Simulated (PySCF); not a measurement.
## Telling isomers of C7H13P apart by NMR

- GIAO PBE0/pcSseg-1 shieldings
- GFN2-xTB structure
- program: PySCF 2.14
- non-relativistic Hamiltonian, averaged over atoms made equivalent by symmetry, fast rotation or ring inversion, no solvent, one computed conformer

Shifts are taken against calculated references (same method and geometry level): ¹H (σ = 31.72 ppm) and ¹³C (σ = 186.93 ppm) vs TMS. Splittings of carbon signals by F and P are missing where no couplings were computed. Where no couplings were computed, multiplicities follow the n + 1 count of equivalent neighbours, and m marks all less simple cases (inequivalent or close neighbours, rings, F or P nearby). Shifts are as computed. Against solution values, carbons near 30 ppm lie about +3 ppm off and those near 130 ppm about +5 ppm. Of 1211 compounds with measured shifts, 218 miss one by over three times the rms of a fit or turn the order of signals round; such compounds aren't used in these exercises.

(1) Tabulate the signals of `C#C[P@@](=C)(C)C(C)C`, `C=[P@]12CC[C@H](CC1)C2` and their relative energies.

(2) What is the quickest way to tell C#C[P@@](=C)(C)C(C)C from C=[P@]12CC[C@H](CC1)C2?

Answers

(1) 
```json
{"SMILES": "C#C[P@@](=C)(C)C(C)C", "carbon types": "1×C 2×CH 1×CH2 3×CH3", "δC": "98.3, 83.6, 44.5, 20.8, 18.2, 16.4, 0.2", "δH": "2.22 (m, 1H), 1.71 (m, 3H), 1.27 (m, 3H), 1.24 (m, 3H), 1.09 (m, 1H), 0.09 (m, 2H)", "E rel. (kcal/mol)": "52.6"}
{"SMILES": "C=[P@]12CC[C@H](CC1)C2", "carbon types": "1×CH 6×CH2", "δC": "39.8, 37.0, 29.0, 23.6, -3.9", "δH": "2.18 (m, 1H), 1.79 (m, 2H), 1.61 (m, 2H), 1.55 (m, 2H), 1.47 (m, 2H), 0.78 (m, 2H), 0.15 (m, 2H)", "E rel. (kcal/mol)": "0.0"}
```

Energies are electronic energies at PBE0/pcSseg-1 on these geometries, without zero-point or thermal terms, each for the one conformer computed, which needn't be the lowest.

(2) Count the carbon signals: 7 against 5. The first has a terminal alkyne carbon (CH) at 98.3 ppm, the second an sp3 CH2 bonded to P at 39.8 ppm.

Of two timed runs behind this (PBE0/pcSseg-1 NMR shielding; inputs of 21 atoms), the shorter took 45 s of wall time and the longer 79 s, on one thread of Arm Neoverse N1 (where recorded). Some hosts were shared with other jobs, which can slow a run.
